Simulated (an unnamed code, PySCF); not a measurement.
C$_{6}$H$_{13}$O (SMILES C[C](O)CC(C)C), doublet, at a GFN2-xTB geometry. Base run: CASSCF(5,4)/STO-3G run with PySCF.

PySCF was given this input:
```python
from pyscf import gto, scf, mcscf
import numpy

mol = gto.M(
    atom='''
C     2.20401535    0.83109790   -0.26235455
C     1.23825757   -0.18236219    0.23510120
O     1.63554519   -1.05508844    1.23320654
C     0.03757296   -0.59194315   -0.53479095
C    -1.13736754    0.40347142   -0.40599338
C    -2.28817551   -0.02112969   -1.31264256
C    -1.59812981    0.49207267    1.04466669
H     1.69146996    1.54788045   -0.89831635
H     3.01382174    0.37957538   -0.85417436
H     2.67089301    1.37406972    0.56352432
H     2.45538172   -0.73659403    1.62489160
H    -0.28620590   -1.56640635   -0.16617706
H     0.28312694   -0.68619979   -1.60031927
H    -0.78639034    1.39167403   -0.72338441
H    -3.11620226    0.67984856   -1.23155368
H    -2.64677950   -1.00892299   -1.03092502
H    -1.96919047   -0.05536519   -2.35229596
H    -0.76604546    0.77229680    1.68598157
H    -2.38772000    1.23242131    1.15390046
H    -1.97755886   -0.47081220    1.37927718
''',
    basis='sto-3g',
    spin=1,
    verbose=4,
)

mf = scf.ROHF(mol)
mf.kernel()
mc = mcscf.CASSCF(mf, 4, 5)
mc.fix_spin_(ss=0.75)
mc.kernel()
occ = numpy.linalg.eigvalsh(mc.fcisolver.make_rdm1(mc.ci, mc.ncas, mc.nelecas))[::-1]
ss = mc.fcisolver.spin_square(mc.ci, mc.ncas, mc.nelecas)[0]
print('natural occupations', occ.round(4), ' <S^2>', round(ss, 4))
```

Programs used: unnamed code, PySCF; a row that names a program was run with it.

Each row names what was changed in the base input (with any setting that the change needs).

```
change                                            ΔE vs base (mEh)            natural occupations  <S^2> of the state
------------------------------------------------  ----------------  -----------------------------  ------------------
base                                                         0.000            1.99 1.97 1.01 0.03                0.75
conv_tol = 1e-5                                              0.003            1.99 1.97 1.01 0.03                0.75
orbitals = fixed (CASCI); correction = SC-NEVPT2               [?]                            [?]                0.75
correction = SC-NEVPT2                                         [?]            1.99 1.97 1.01 0.03                0.75
active space = 3 electrons, 4 orbitals                         [?]                            [?]                0.75
active space = 7 electrons, 5 orbitals                      -1.746       2.00 1.99 1.97 1.01 0.03                0.75
fix_spin_ = off                                              0.000            1.99 1.97 1.01 0.03                0.75
active space = 5 electrons, 6 orbitals                      -1.416  1.99 1.97 1.01 0.03 0.00 0.00                0.75
state_average = 2 states                                     4.805                              -                   -
solver = newton                                              0.000            1.99 1.97 1.01 0.03                0.75
code = unnamed                                                0.042                              -                   -
```

### Question
Fill in the missing entries.

### Answer

- orbitals = fixed (CASCI); correction = SC-NEVPT2, ΔE vs base (mEh): -306.0
- orbitals = fixed (CASCI); correction = SC-NEVPT2, natural occupations: 2.00 2.00 1.00 0.00
- correction = SC-NEVPT2, ΔE vs base (mEh): -311.1
- active space = 3 electrons, 4 orbitals, ΔE vs base (mEh): 10.341
- active space = 3 electrons, 4 orbitals, natural occupations: 1.98 1.00 0.02 0.00

Active orbitals are taken around the Fermi level unless the row says otherwise; CASSCF can end in different local minima, and two programs can end on different orbitals. State-averaged rows give the lowest state.

Open shells are given as the SCF converged; they aren't shown to be the lowest states, and a large step between rows can be another state.
